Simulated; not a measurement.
Reactions of C$_{4}$H$_{10}$F$_{3}$HfN, SMILES `CC(C)(C)[NH][Hf]([F])([F])[F]`.

Program: an electronic-structure code. Geometries: PBE0-D4/def2-TZVP. ΔE: electronic, gas phase. CCSD(T)/CBS adds triple-zeta CCSD(T) − MP2 to the extrapolated MP2 energy (def2 sets, frozen cores). This one scheme is used for every species. DFT in def2-TZVPP. Elements past krypton have def2 core potentials. For Ga, Hf, Se, Sn outer-core shells are correlated without core-valence functions, which leaves a few kJ/mol of doubt a bond. Scalar relativity is left out up to krypton. One conformer a species, not always the lowest.

| reaction | B2PLYP (kJ/mol) | revPBE-D4 (kJ/mol) | PBE0-D4 (kJ/mol) | CCSD(T)/CBS(def2) (kJ/mol) |
| --- | --- | --- | --- | --- |
| `CC(C)(C)[NH][Hf]([F])([F])[F]` + H–F → `[F][Hf]([F])([F])[F]` + `CC(C)(C)N` | -109 | -107 | -102 | -93 |
| `CC(C)(C)[NH][Hf]([F])([F])[F]` + CH₃NH₂ → `C[NH][Hf]([F])([F])[F]` + `CC(C)(C)N` | 5 | 5 | 7 | 10 |
| `CC(C)(C)[NH][Hf]([F])([F])[F]` + H₂Se → `[F][Hf]([F])([F])[SeH]` + `CC(C)(C)N` | -23 | -23 | -25 | -19 |
| `CC(C)(C)[NH][Hf]([F])([F])[F]` + `N=C=O` → `O=C=[N][Hf]([F])([F])[F]` + `CC(C)(C)N` | -63 | -56 | -58 | -55 |
| `CC(C)(C)[NH][Hf]([F])([F])[F]` + `O=CO` → `CC(C)(C)OC=O` + `[NH2][Hf]([F])([F])[F]` | 6 | 10 | 11 | 11 |
| `CC(C)(C)[NH][Hf]([F])([F])[F]` + `[F][Ga]([Cl])[Cl]` → `[F][Hf]([F])([F])[F]` + `CC(C)(C)[NH][Ga]([Cl])[Cl]` | -71 | -81 | -75 | -76 |
| `CC(C)(C)[NH][Hf]([F])([F])[F]` → `[NH2][Hf]([F])([F])[F]` + `C=C(C)C` | 64 | 79 | 89 | 85 |
| `CC(C)(C)[NH][Hf]([F])([F])[F]` + `CCNC` → `CC[N](C)[Hf]([F])([F])[F]` + `CC(C)(C)N` | 7 | 4 | 8 | 8 |
| `CC(C)(C)[NH][Hf]([F])([F])[F]` + `CNC` → `C[N](C)[Hf]([F])([F])[F]` + `CC(C)(C)N` | 4 | 3 | 6 | 7 |
| `CC(C)(C)[NH][Hf]([F])([F])[F]` + `[Cl][Sn]([Cl])([Cl])[c]1ccccc1` → `[F][Hf]([F])([F])[c]1ccccc1` + `CC(C)(C)[NH][Sn]([Cl])([Cl])[Cl]` | 101 | 94 | 99 | 97 |

Largest T1 diagnostic: 0.018, for `N=C=O`.

Wall-clock times of runs on species here (2 to 19 atoms): revPBE-D4/def2-TZVPP single point (23 runs), 0.15 to 4.5 s each on 2 to 6 threads, plus one NVIDIA H100 GPU for 8 of the runs; PBE0-D4/def2-TZVP vibrational analysis (19 runs), 1.2 s to 5.1 min each on 2 to 4 threads, plus one NVIDIA H100 GPU for 4 of the runs. They ran on various AMD EPYC and Arm Neoverse processors (where recorded). Some hosts and some GPUs were shared, so the times are rough. The program was a development build.
